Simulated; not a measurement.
Results of a calculation; reference values are marked as such.
Isoelectronic series with 57 electrons, each ion in its NIST ground configuration. Code: a radial shooting solver on a logarithmic mesh with Libxc functionals. Model: scalar-relativistic Kohn-Sham, PBE, spin-polarised, spherical densities, finite nucleus; open shells are filled with parallel spins first (spin-orbit coupling, left out, can overturn this in heavy ions); Fermi nuclear charge, rms radius of each element as measured or else 0.836 A^(1/3) + 0.57 fm. Total energies (hartree) and orbital eigenvalues (eV) (* marks an orbital that is empty in some or all of the ions):

\begin{tabular}{lrrrrr}
ion & configuration & E (hartree) & 5d up* & 5p down* & 5p up* \\ \hline
La & [Xe] 5d1 6s2 & -8492.9162 & -3.3064 & -22.1605 & -22.5684 \\
Sm5+ & [Xe] 4f3 & -10421.2580 & -50.7331 & -80.4413 & -81.4566 \\
Ho10+ & [Kr] 4d10 4f9 5s2 & -12586.0159 & -127.5332 & -167.5046 & -170.0336 \\
Hf15+ & [Kr] 4d10 4f11 & -14997.7931 & -236.4398 & -292.8490 & -294.5741 \\
Ir20+ & [Kr] 4d10 4f11 & -17667.0437 & -379.1749 & -453.6655 & -455.4894 \\
Pb25+ & [Kr] 4d10 4f11 & -20602.7202 & -551.4813 & -645.5473 & -647.5048 \\
Fr30+ & [Kr] 4d10 4f11 & -23819.1162 & -752.9180 & -868.4192 & -870.5282 \\
U35+ & [Kr] 4d10 4f11 & -27334.0525 & -983.3228 & -1122.528 & -1124.801 \\
Bk40+ & [Kr] 4d10 4f11 & -31170.4537 & -1242.684 & -1408.310 & -1410.757 \\
No45+ & [Kr] 4d10 4f11 & -35353.7535 & -1531.089 & -1726.341 & -1728.973 \\
\end{tabular}

Run times: 10 timed runs behind this needed 0.29 to 0.34 s of wall time each (median 0.3 s), on one thread (processor not recorded).
